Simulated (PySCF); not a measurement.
Telling isomers of C$_{6}$H$_{9}$F apart by NMR

[PySCF: σ from GIAO-PBE0/pcSseg-1; J: B3LYP/pcJ-1 (spin–dipole term left out of most H,H and C,H couplings); structure optimised with PBE0-D3(BJ)/def2-SVP; a single conformation; gas phase; non-relativistic Hamiltonian; fast rotation and ring inversion assumed for equivalent nuclei]

Scale: $^{1}$H (σref 31.27) and $^{13}$C (σref 184.41) vs TMS (reference shieldings calculated alike). Multiplet labels drop J under 1 Hz and among equivalent protons, and merge close values. Unscaled 3J(H,H) run several per cent high. One-bond C–F couplings are unscaled and too large by tens of Hz. Shifts are as computed. Against solution values, carbons near 30 ppm lie about +2 ppm off and those near 130 ppm about +5 ppm. Of 1211 compounds with measured shifts, 218 miss one by over three times the rms of a fit or turn the order of signals round; such compounds aren't used in these exercises.

(1) Tabulate the signals of `FC1=CCCCC1`, `C=C/C(=C\C)CF` and their relative energies.

(2) What is the quickest way to tell FC1=CCCCC1 from C=C/C(=C\C)CF?

## Answers

(1) 
```json
{"SMILES": "FC1=CCCCC1", "carbon types": "1×C 1×CH 4×CH2", "δC": "168.9, 108.1, 28.2, 25.5, 24.6, 24.0", "δH": "5.31 (m, 1H), 2.08 (m, 2H), 2.06 (m, 2H), 1.56 (m, 2H), 1.38 (m, 2H)", "E rel. (kcal/mol)": "0.0"}
{"SMILES": "C=C/C(=C\\C)CF", "carbon types": "1×C 2×CH 2×CH2 1×CH3", "δC": "137.4, 136.7, 132.1, 116.6, 83.1, 15.3", "δH": "6.93 (m, 1H), 6.09 (m, 1H), 5.23 (ddq, 1H), 5.04 (d of quint of d, 2H), 4.98 (d of quint, 1H), 1.95 (dtt, 3H)", "E rel. (kcal/mol)": "24.9"}
```

Energies are electronic energies at PBE0/pcSseg-1 on these geometries, without zero-point or thermal terms, each for the one conformer computed, which needn't be the lowest.

(2) Both give the same number of carbon signals, but DEPT or the intensities differ. The first has an sp3 CH2 in a ring at 24.0 ppm, the second a terminal =CH2 carbon at 116.6 ppm. Their most deshielded carbons lie at 168.9 and 137.4 ppm. In the proton spectra the most deshielded non-exchanging signals are 5.31 (m, 1H) and 6.93 (m, 1H).

Wall time of the runs with 16 atoms in the input: PBE0/pcSseg-1 NMR shielding (2 runs), 36 s each; B3LYP/pcJ-1 indirect spin-spin coupling (2 runs), 1.9 to 2.1 min each. They ran on one thread of Arm Neoverse N1 (where recorded). This isn't a like-for-like benchmark. Some hosts were shared with other jobs.
